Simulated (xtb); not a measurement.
Someone meant to run xtb with GFN2-xTB on FIn, charge -1, doublet, at a GFN2-xTB geometry (such geometries of metal compounds can be far from the true shape) (a state made from the parent by changing its charge; the spin is typed, not shown lowest).

Here is a job for xtb.
```
$ xtb mol.xyz --gfn 2 --chrg -1 --uhf 1 --json

# file mol.xyz
3

In   -0.00000000   -0.00000000   -0.35901414
F     0.00000000    0.00000000    1.95463254
```

What the program printed (banner, timings and long lists left out):

```
########################################################################
[ERROR] Program stopped due to fatal error
-2- reading geometry input 'mol.xyz' failed
-1- Error: Atom number missmatch in xyz file
 --> mol.xyz:1:1
  |
1 | 3
  | ^ found 2 atoms in input
  |
########################################################################
```

### Question
What went wrong, and how is it mended?

### Answer
The first line of the XYZ file counts one atom too many. The program stops before any SCF cycle: `-1- Error: Atom number missmatch in xyz file`. Mend: give the true count.
```diff
 # file mol.xyz
-3
+2
```
The mended run converges to -6.12081 Eh.
